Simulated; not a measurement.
Db, configuration [Rn] 5f14 6d3 7s2 (the NIST ground configuration).

Calculated with a radial shooting solver on a logarithmic mesh with Libxc functionals: scalar-relativistic Kohn-Sham, LDA (Slater exchange, Perdew-Wang correlation), spin-unpolarised, spherical densities, finite nucleus; Fermi nuclear charge, rms radius 5.96 fm (estimated from 0.836 A^(1/3) + 0.57 fm); hard spherical wall at 2.5 bohr.

Energy parts (hartree):
total: -39421.7990
kinetic: 49639.0894
electron-nucleus: -102966.2029
Hartree: 14492.7486
exchange-correlation: -587.4340

Orbitals (lengths in bohr, moments of r in powers of bohr; r(90%) holds 90 % of the orbital's charge):
orbital,occ.,eigenvalue (hartree),r(90%)
1s,2,-5933.957,0.0208
2s,2,-1169.957,0.0730
2p,6,-917.1488,0.0743
3s,2,-306.4328,0.177
3p,6,-238.2439,0.192
3d,10,-190.8673,0.181
4s,2,-82.94757,0.368
4p,6,-60.81030,0.409
4d,10,-42.76994,0.431
4f,14,-25.11348,0.429
5s,2,-18.85193,0.726
5p,6,-11.62483,0.838
5d,10,-5.29790,0.983
6s,2,-1.87833,1.59
6p,6,-0.16903,1.84
5f,14,0.42916,1.42
6d,3,1.46144,2.00
7s,2,2.30112,2.12
6f,0,3.37392,2.10
7p,0,3.74881,2.16
7d,0,5.65677,2.18

The highest occupied level is 7s at 62.617 eV. The pressure on the wall is 5740 GPa. Summed over all electrons, <r^2> = 52.24 bohr^2, which gives a Langevin (diamagnetic) susceptibility term of -41.4 x 10^-6 cm^3/mol. The electron density at the nucleus is 2.127e+07 e/bohr^3 (large components only).

Run time: the run behind this took 0.23 s of wall time on one thread (processor not recorded).
